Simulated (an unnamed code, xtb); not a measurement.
One start relaxed at several levels (xtb for GFN2-xTB, else the unnamed code in def2-TZVP with def2 ECPs; the unnamed code runs restricted): PbCl4, start shape: square planar.

```xyz
5

Pb     0.0000     0.0000     0.0000
Cl    -0.1298     1.8090    -1.6605
Cl    -2.3350     0.4237     0.6440
Cl     0.1298    -1.8090     1.6605
Cl     2.3350    -0.4237    -0.6440
```
Charge 0, spin multiplicity 1.

The start has about D4h symmetry, which a relaxation tends to keep; saddle points are then followed down their imaginary modes, and whether a run stops on one can hang on numerical noise. Bonds are judged by distance (1.2 times the sum of covalent radii, 1.32 for bridging hydrogen, 1.5 where pieces are held stiffly; atoms across a flat four-ring of two O, N, S or halogen bridges, and doubly bridged s-block atoms, are not joined).

```
level                      first stationary point  lowering from it (kcal/mol)          final structure  point group  Cl–Pb bonds (Å)  lowest mode (cm⁻¹)  rough cost (core-s, shared machine)
-------------------  ----------------------------  ---------------------------  -----------------------  -----------  ---------------  ------------------  -----------------------------------
GFN2-xTB             first-order saddle, 59i cm⁻¹                         16.1  same bonds, tetrahedral           Td   2.480 to 2.481                  53                                    -
B3LYP (VWN5)-D3(BJ)  first-order saddle, 76i cm⁻¹                         28.5  same bonds, tetrahedral           Td            2.407                  76                                  500
```

Spin–orbit coupling is left out, which matters for heavy atoms.
GFN2-xTB: Another start of this set ends 18.6 kcal/mol lower at this level (Cl2Pb + Cl2, closest contact Pb···Cl 2.98 Å; C1).
